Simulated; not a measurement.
The numbers below are computed, except where a source is named.
Species: Kr IV. Configuration: [Ar] 3d10 4s1 4p3 5s1 (not the ground configuration). Code: a radial shooting solver on a logarithmic mesh with Libxc functionals. Model: scalar-relativistic Kohn-Sham, LDA (Slater exchange, Perdew-Zunger correlation), spin-polarised, spherical densities, finite nucleus; open shells are filled with parallel spins first; Fermi nuclear charge, rms radius 4.1884 fm.

Normalised radial functions P(r) = r R(r), r in bohr:

```
   r/bohr * 4s down, o 4p down (the largest magnitude, 0.943, reaches the edge; | marks zero, & curves that meet)
 0.001615                             o*
 0.002449                             o *
 0.003742                             o *
 0.005718                             o  *
 0.008737                             o   *
  0.01335                             |o   *
  0.02024                             | o  *
  0.03093                             |  o *
  0.04726                             |*   o
  0.07221                         *   |      o
   0.1103                    *        |       o
   0.1686                       *     |  o
   0.2556                      o      |    *
   0.3906                o            |              *
   0.5968                         o   |   *
    0.912         *                   |              o
    1.394  *                          |                        o
    2.112               *             |                 o
    3.228                          *  |    o
    4.933                             *o
    7.537                             &
```

4s down (empty): eigenvalue -61.016 eV, 3 radial nodes at r = 0.0531, 0.216, 0.639 bohr, <r> = 1.43 bohr, 90 % of the charge inside 2.08 bohr. 4p down (empty): eigenvalue -44.550 eV, 2 radial nodes at r = 0.193, 0.662 bohr, <r> = 1.62 bohr, 90 % of the charge inside 2.40 bohr.

Cost: the run behind this took 0.2 s of wall time on one thread (processor not recorded).
